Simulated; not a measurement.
A geometry optimisation was started from the structure below. Ge2H6Si2, drawn as [GeH2]=[SiH][Si][GeH3].

```xyz
10

Si    -0.3249     0.9924     1.3791
Si     1.2162     1.1954    -0.2289
Ge     2.5787    -0.4639    -0.5183
Ge    -2.1356    -0.1629     0.4703
H      1.7377     2.5246    -0.5789
H      2.2215    -1.6537     0.5580
H      2.2669    -1.1957    -1.9686
H     -2.2624     0.2596    -0.9962
H     -1.9313    -1.6882     0.5672
H     -3.3667     0.1924     1.3163
```
Charge 0, spin multiplicity 1.

Q: Describe the outcome of relaxing it with PBE/def2-TZVP, restricted.

A: After 61 energy evaluations the energy has fallen by 242.9 kJ/mol and it rearranges. Against the intended bonding: No longer counted as bonds: Ge4–H8 (1.53 → 2.98 Å). Newly counted as bonds: Si1–Ge3 (3.76 → 2.35 Å), Si2–Ge4 (3.68 → 2.49 Å), Si2–H8 (3.68 → 1.50 Å). The end point (Cs): minimum.

Final geometry:
Bond lengths (Å): Si1–Si2 2.529, Si1–Ge3 2.350, Si1–Ge4 2.349, Si2–Ge3 2.491, Si2–Ge4 2.494, Si2–H5 1.493, Si2–H8 1.502, Ge3–H6 1.548, Ge3–H7 1.554, Ge4–H9 1.554, Ge4–H10 1.548; angles (°): Si2–Si1–Ge3 61.3, Si2–Si1–Ge4 61.4, Ge3–Si1–Ge4 98.9, Si1–Si2–Ge3 55.8, Si1–Si2–Ge4 55.7, Si1–Si2–H5 119.1, Si1–Si2–H8 131.0, Ge3–Si2–Ge4 91.5, Ge3–Si2–H5 129.5, Ge3–Si2–H8 93.4, Ge4–Si2–H5 129.3, Ge4–Si2–H8 93.2, H5–Si2–H8 109.8, Si1–Ge3–Si2 62.9, Si1–Ge3–H6 113.6, Si1–Ge3–H7 135.5, Si2–Ge3–H6 114.0, Si2–Ge3–H7 106.1, H6–Ge3–H7 110.2, Si1–Ge4–Si2 62.9, Si1–Ge4–H9 135.5, Si1–Ge4–H10 113.6, Si2–Ge4–H9 106.0, Si2–Ge4–H10 113.9, H9–Ge4–H10 110.1.

Another start of this set ends 47.8 kJ/mol lower at this level (bonds 1 Ge–Ge, 2 Ge–H, 4 Ge–Si, 4 H–Si; Cs). On the way the run lingered on a plateau 85.0 kJ/mol above its end. Bonds are judged by distance (1.2 times the sum of covalent radii, 1.32 for bridging hydrogen, 1.5 where pieces are held stiffly; atoms across a flat four-ring of two O, N, S or halogen bridges, and doubly bridged s-block atoms, are not joined).
